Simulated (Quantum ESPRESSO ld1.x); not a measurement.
Isoelectronic series with 74 electrons, all held in the configuration [Xe] 4f14 5d4 6s2, which need not be the ground one along the series. All-electron calculation, scalar-relativistic Kohn-Sham, LDA (Slater exchange, Perdew-Zunger correlation), spin-unpolarised, spherical densities, point nucleus. Program: ld1.x of Quantum ESPRESSO 7.5. Total energies (hartree) and mean radii <r> (bohr):

| ion | E (hartree) | 5d | 6s |
|---|---|---|---|
| W | -16133.102 | 2.070 | 3.158 |
| Re+ | -16682.235 | 1.788 | 2.776 |
| Os2+ | -17242.798 | 1.611 | 2.505 |
| Ir3+ | -17814.855 | 1.483 | 2.299 |
| Pt4+ | -18398.490 | 1.383 | 2.135 |
| Au5+ | -18993.797 | 1.300 | 2.000 |
| Hg6+ | -19600.879 | 1.231 | 1.885 |
| Tl7+ | -20219.847 | 1.171 | 1.786 |
| Pb8+ | -20850.821 | 1.118 | 1.699 |
| Bi9+ | -21493.928 | 1.072 | 1.622 |
| Po10+ | -22149.300 | 1.030 | 1.553 |
| At11+ | -22817.078 | 0.9914 | 1.490 |
| Rn12+ | -23497.412 | 0.9565 | 1.433 |
| Fr13+ | -24190.455 | 0.9245 | 1.381 |
| Ra14+ | -24896.373 | 0.8949 | 1.333 |
| Ac15+ | -25615.338 | 0.8675 | 1.288 |
| Th16+ | -26347.530 | 0.8419 | 1.247 |
| Pa17+ | -27093.139 | 0.8181 | 1.208 |
| Np19+ | -28625.423 | 0.7747 | 1.138 |
| Pu20+ | -29412.531 | 0.7548 | 1.106 |

Estimate the row of U18+.

Answer. E (hartree) -27852.367; 5d 0.7957; 6s 1.172.

Time and hardware: 21 timed runs behind this took 0.67 to 0.82 s of wall time each (median 0.76 s), on one thread (processor not recorded).
